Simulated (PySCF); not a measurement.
PySCF input (CCSD(T)/cc-pVDZ):

```python
from pyscf import gto, scf, mp, cc as ccmod

mol = gto.M(
    atom='''
    Si   -1.17798562    0.01946742    0.00247763
    C     0.51916963    0.72496342    0.00106363
    C     0.49492219   -0.74172233   -0.00319655
    C     1.73454129   -0.02866507   -0.00364822
    ''',
    basis='cc-pvdz',
    charge=0,
    spin=0,
    verbose=4,
)

mf = scf.RHF(mol)
mf.conv_tol = 1e-10
mf.max_cycle = 100
mf.kernel()
mp2 = mp.MP2(mf, frozen=8).run()
cc = ccmod.CCSD(mf, frozen=8)
cc.max_cycle = 100
cc.kernel()
et = cc.ccsd_t()
print(f'E(CCSD(T)) = {cc.e_tot + et:.9f}')
```

End of the output:

```
Extra cycle  E= -402.311368130531  delta_E= -1.88e-12  |g|= 6.17e-07  |ddm|= 3.15e-06
converged SCF energy = -402.311368130531

******** <class 'pyscf.mp.mp2.RMP2'> ********
nocc = 8, nmo = 52
frozen orbitals 8
E(RMP2) = -402.736005972836  E_corr = -0.424637842305027
E(SCS-RMP2) = -402.723093851388  E_corr = -0.411725720857458
E_corr(same-spin) = -0.112891949894509
E_corr(oppo-spin) = -0.311745892410518

******** <class 'pyscf.cc.ccsd.CCSD'> ********
CC2 = 0
CCSD nocc = 8, nmo = 52
frozen orbitals 8
max_cycle = 100
direct = 0
conv_tol = 1e-07
conv_tol_normt = 1e-05
diis_space = 6
diis_start_cycle = 0
diis_start_energy_diff = 1e+09
Init t2, MP2 energy = -402.736005968903  E_corr(MP2) -0.424637838371629
Init E_corr(CCSD) = -0.424637838371873
cycle = 1  E_corr(CCSD) = -0.42546685149479  dE = -0.000829013123  norm(t1,t2) = 0.0724206
cycle = 2  E_corr(CCSD) = -0.443000981533035  dE = -0.01753413  norm(t1,t2) = 0.0274511
cycle = 3  E_corr(CCSD) = -0.44421139554834  dE = -0.00121041402  norm(t1,t2) = 0.0127892
cycle = 4  E_corr(CCSD) = -0.447067323702057  dE = -0.00285592815  norm(t1,t2) = 0.0059415
cycle = 5  E_corr(CCSD) = -0.447044390658969  dE = 2.29330431e-05  norm(t1,t2) = 0.00169304
cycle = 6  E_corr(CCSD) = -0.446877719250061  dE = 0.000166671409  norm(t1,t2) = 0.000653033
cycle = 7  E_corr(CCSD) = -0.446882347026709  dE = -4.62777665e-06  norm(t1,t2) = 0.00019005
cycle = 8  E_corr(CCSD) = -0.446893645499841  dE = -1.12984731e-05  norm(t1,t2) = 8.18484e-05
cycle = 9  E_corr(CCSD) = -0.446890190967478  dE = 3.45453236e-06  norm(t1,t2) = 3.61688e-05
cycle = 10  E_corr(CCSD) = -0.446890779562497  dE = -5.88595019e-07  norm(t1,t2) = 1.3427e-05
cycle = 11  E_corr(CCSD) = -0.446890510372844  dE = 2.69189653e-07  norm(t1,t2) = 5.7075e-06
cycle = 12  E_corr(CCSD) = -0.446890530822468  dE = -2.04496237e-08  norm(t1,t2) = 2.66951e-06
CCSD converged
E(CCSD) = -402.7582586613534  E_corr = -0.4468905308224678
CCSD(T) correction = -0.0253706256740925
E(CCSD(T)) = -402.783629287
```
